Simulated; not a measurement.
Bi I, 83 electrons, occupied as [Hg] 6p3 (the NIST ground configuration).

Calculated with a radial shooting solver on a logarithmic mesh with Libxc functionals: scalar-relativistic Kohn-Sham, revPBE, spin-polarised, spherical densities, finite nucleus; open shells are filled with parallel spins first (spin-orbit coupling, left out, can overturn this in heavy ions); Fermi nuclear charge, rms radius 5.5211 fm.

Energy parts (eV):
total: -585718.05
kinetic: 663850.05
electron-nucleus: -1463667.37
Hartree: 224846.54
exchange-correlation: -10747.27

Orbitals (lengths in bohr, moments of r in powers of bohr; r(90%) holds 90 % of the orbital's charge):
\begin{tabular}{lrrrrr}
orbital & occ. & eigenvalue (eV) & <1/r> & <r^2> & r(90%) \\ \hline
1s up & 1 & -90618.91 & 103.2 & 0.0003463 & 0.0290 \\
1s down & 1 & -90618.87 & 103.2 & 0.0003463 & 0.0290 \\
2s up & 1 & -16283.12 & 24.25 & 0.005245 & 0.103 \\
2s down & 1 & -16283.11 & 24.25 & 0.005245 & 0.103 \\
2p up & 3 & -13934.21 & 21.22 & 0.004486 & 0.0988 \\
2p down & 3 & -13934.19 & 21.22 & 0.004486 & 0.0988 \\
3s up & 1 & -3930.482 & 8.988 & 0.03370 & 0.252 \\
3s down & 1 & -3930.463 & 8.988 & 0.03370 & 0.252 \\
3p up & 3 & -3259.003 & 8.110 & 0.03501 & 0.260 \\
3p down & 3 & -3258.981 & 8.110 & 0.03501 & 0.260 \\
3d up & 5 & -2583.229 & 7.603 & 0.02902 & 0.244 \\
3d down & 5 & -2583.210 & 7.603 & 0.02902 & 0.244 \\
4s up & 1 & -901.9290 & 3.877 & 0.1604 & 0.540 \\
4s down & 1 & -901.8972 & 3.877 & 0.1604 & 0.540 \\
4p up & 3 & -681.8141 & 3.480 & 0.1840 & 0.583 \\
4p down & 3 & -681.7797 & 3.480 & 0.1840 & 0.583 \\
4d up & 5 & -429.7826 & 3.131 & 0.2059 & 0.628 \\
4d down & 5 & -429.7432 & 3.131 & 0.2058 & 0.628 \\
4f up & 7 & -152.2818 & 2.745 & 0.2322 & 0.698 \\
4f down & 7 & -152.2360 & 2.745 & 0.2321 & 0.698 \\
5s up & 1 & -157.3563 & 1.644 & 0.7738 & 1.18 \\
5s down & 1 & -157.2661 & 1.643 & 0.7739 & 1.18 \\
5p up & 3 & -95.5888 & 1.409 & 1.014 & 1.37 \\
5p down & 3 & -95.5087 & 1.409 & 1.012 & 1.36 \\
5d up & 5 & -26.9178 & 1.060 & 1.786 & 1.87 \\
5d down & 5 & -26.6276 & 1.068 & 1.743 & 1.84 \\
6s up & 1 & -14.8983 & 0.5840 & 5.427 & 3.20 \\
6s down & 1 & -13.2549 & 0.5969 & 5.286 & 3.17 \\
6p up & 3 & -5.1492 & 0.4188 & 10.47 & 4.53 \\
6p down & 0 & -3.2473 & 0.4105 & 11.38 & 4.79 \\
\end{tabular}

The highest occupied level is 6p up at -5.149 eV. The spin density at the nucleus is -20.20 e/bohr^3 (1s -0.86, 2s 0.31, 3s 0.29, 4s 0.11, 5s 1.22, 6s -21.27). Spin moment in Bohr magnetons: 3. The density falls to 0.001 e/bohr^3 at r = 4.73 bohr. Summed over all electrons, <r^2> = 74.72 bohr^2, which gives a Langevin (diamagnetic) susceptibility term of -59.2 x 10^-6 cm^3/mol. The electron density at the nucleus is 3.216e+06 e/bohr^3 (large components only).

The run behind this took 0.35 s (wall time) on one thread (processor not recorded).
